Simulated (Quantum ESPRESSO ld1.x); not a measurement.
Am62+, 33 electrons, occupied as [Ar] 3d10 4s2 4p3.

All-electron calculation, scalar-relativistic Kohn-Sham, LDA (Slater exchange, VWN5 correlation), spin-polarised, spherical densities, point nucleus; open shells are filled with parallel spins first. Program: ld1.x of Quantum ESPRESSO 7.5.

Energy parts (eV):
| part | energy |
|---|---|
| total | -737577.1 |
| kinetic | 897311.9 |
| electron-nucleus | -1745361.3 |
| Hartree | 119550.6 |
| exchange-correlation | -9078.2 |

Orbitals (lengths in bohr, moments of r in powers of bohr; <r^-3> diverges for s and p1/2):
1s up: occ. 1; eigenvalue (eV) -129380; <1/r> 130.6; <r> 0.01299
1s down: occ. 1; eigenvalue (eV) -129375; <1/r> 130.6; <r> 0.01299
2s up: occ. 1; eigenvalue (eV) -27535.3; <1/r> 30.82; <r> 0.05446
2s down: occ. 1; eigenvalue (eV) -27532.1; <1/r> 30.82; <r> 0.05446
2p up: occ. 3; eigenvalue (eV) -23273.6; <r^-3> 54730; <1/r> 25.20; <r> 0.05122
2p down: occ. 3; eigenvalue (eV) -23269.4; <r^-3> 54720; <1/r> 25.20; <r> 0.05122
3s up: occ. 1; eigenvalue (eV) -9650.52; <1/r> 11.51; <r> 0.1387
3s down: occ. 1; eigenvalue (eV) -9645.97; <1/r> 11.51; <r> 0.1387
3p up: occ. 3; eigenvalue (eV) -8463.59; <r^-3> 14030; <1/r> 9.953; <r> 0.1428
3p down: occ. 3; eigenvalue (eV) -8458.50; <r^-3> 14040; <1/r> 9.957; <r> 0.1427
3d up: occ. 5; eigenvalue (eV) -7531.90; <r^-3> 1522; <1/r> 9.200; <r> 0.1293
3d down: occ. 5; eigenvalue (eV) -7527.30; <r^-3> 1523; <1/r> 9.204; <r> 0.1293
4s up: occ. 1; eigenvalue (eV) -4712.78; <1/r> 5.624; <r> 0.2745
4s down: occ. 1; eigenvalue (eV) -4693.99; <1/r> 5.631; <r> 0.2744
4p up: occ. 3; eigenvalue (eV) -4268.16; <r^-3> 5002; <1/r> 5.039; <r> 0.2875
4p down: occ. 0; eigenvalue (eV) -4249.13; <r^-3> 5008; <1/r> 5.041; <r> 0.2875

The highest occupied level is 4p up at -4268.2 eV. The density falls to 0.001 e/bohr^3 at r = 0.74 bohr. Summed over all electrons, <r^2> = 0.8574 bohr^2, which gives a Langevin (diamagnetic) susceptibility term of -0.679 x 10^-6 cm^3/mol. Spin moment in Bohr magnetons: 3. For comparison, the ionisation energy in NIST's Atomic Spectra Database is 4191 eV (theoretical). In exact Kohn-Sham theory the highest level is minus the ionisation energy; the functional's error, spin-orbit coupling or QED terms that a run lacks, the filling of open shells and the uncertainty of a tabulated value can all part the two.

Beside tabulated values, note that scalar-relativistic runs lack spin-orbit coupling.

Run time: the run behind this needed 0.77 s of wall time on one thread (processor not recorded).
